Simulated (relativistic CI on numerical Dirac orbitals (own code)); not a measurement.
**Inner-shell lines of Sg LXXXIX**

These numbers are calculated, not measured: Dirac-Coulomb-Breit CI, orbitals from a KLI potential per configuration, model QED, unscaled Slater integrals (own radial code, finite nucleus).

Configuration list (outside the closed core 1s2 2s2 3s2 3p6): 2p⁶, 2p⁵3d, 2p⁵4s, 2p⁵4d. Levels of other configurations are missing.

The table holds the strongest lines. The upper levels have an inner-shell vacancy. Auger decay, open to those above the ionisation limit, is not computed, and radiative decays to configurations outside the model are missing too. Absolute energies can be off by a few tenths of a per cent, so close lines can change order. LS names give the leading component, which can be well under half, for lower levels too. Brackets number the levels in order of energy.

```csv
E (eV),Upper,Lower,A (s⁻¹),gA (s⁻¹)
19004.9,2p⁵3d ³P°1 [4],2p⁶ ¹S0 [1],8.57e+14,2.57e+15
19478.2,2p⁵3d ¹P°1 [9],2p⁶ ¹S0 [1],1.14e+16,3.42e+16
23853.7,2p⁵4s ¹P°1 [11],2p⁶ ¹S0 [1],3.12e+14,9.37e+14
25020.9,2p⁵4d ³P°1 [14],2p⁶ ¹S0 [1],2.78e+14,8.33e+14
25207.1,2p⁵4d ¹P°1 [19],2p⁶ ¹S0 [1],3.74e+15,1.12e+16
27015.0,2p⁵3d ³D°1 [21],2p⁶ ¹S0 [1],8.02e+15,2.41e+16
31842.0,2p⁵4s ³P°1 [25],2p⁶ ¹S0 [1],8.47e+13,2.54e+14
33022.6,2p⁵4d ³D°1 [27],2p⁶ ¹S0 [1],3.01e+15,9.04e+15
```

Timing: the run behind this needed 0.12 s of wall time on one thread (processor not recorded).
